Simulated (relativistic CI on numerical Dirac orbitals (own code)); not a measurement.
Calculated at this level of theory: Dirac-Coulomb-Breit CI, separate exchange-only KLI orbitals for each configuration, model QED, unscaled Slater integrals (own radial code, finite nucleus).

The strongest absorption lines from the ground level of an ion, among the configurations computed and to levels below about 1830 eV (vacuum wavelength in Å, gf): 15.616 (0.011), 15.711 (0.013), 15.791 (0.0032), 19.572 (1.6), 20.040 (0.014), 20.077 (1.7), 20.869 (0.012), 21.618 (0.42).

Q: Which ion is it?
A. Bi59+
B. Ra64+
C. Ra66+
D. Cf74+

A: B. Ra64+ has 24 electrons and the ground level 3s²3p⁶3d⁶ ³F4; the strongest line goes to 3s²3p⁵3d⁷ ³F°4. The pattern of lines fixes the number of electrons, and along that sequence the line energies rise steadily with the charge (about as its square where n changes within one kind of shell, about linearly where n is kept but much faster in heavy ions where fine structure, which grows about as Z⁴, sets the gap, and irregularly where shells cross), which fixes Z. Configurations outside the model, such as inner-shell arrays, can give stronger lines. At this charge energies of transitions that change n are usually good to better than 1 %, and those within a shell (Δn = 0) to a few per cent.

LS names give the leading component of a level, which can be under half, so a name can repeat, a term be missing and a line seem to break the LS rules.

The calculation behind this took 2.3 s (wall time) on one thread (processor not recorded).
